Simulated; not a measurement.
The gradient vanishes at this geometry of C2H8Al2, reached from a start meant as C2H8Al2 (point group C1).

```xyz
12

C     -1.5677     0.8238     0.1029
Al     0.3609    -1.4902     0.8034
C     -0.4510    -0.1426    -0.2968
Al     1.4829     0.4069    -0.6262
H     -2.5284     0.3169     0.2886
H     -1.7551     1.5801    -0.6770
H     -1.3153     1.3751     1.0215
H     -0.6782    -0.6488    -1.2598
H      0.2714    -2.3849     2.1169
H      1.8792    -1.4054     0.0696
H      2.1091     0.3254    -2.0946
H      2.1922     1.2440     0.5514
```
Charge 0, spin multiplicity 1.

Task: Minimum or saddle, according to PBE/def2-TZVP, restricted?

Result: Minimum. Vibrational wavenumbers (cm⁻¹): 121, 139, 178, 197, 298, 323 (the lowest ones). Another start of this set ends 0.77 eV lower at this level (the intended structure, SMILES [CH3][AlH][CH2][AlH2]; C1).
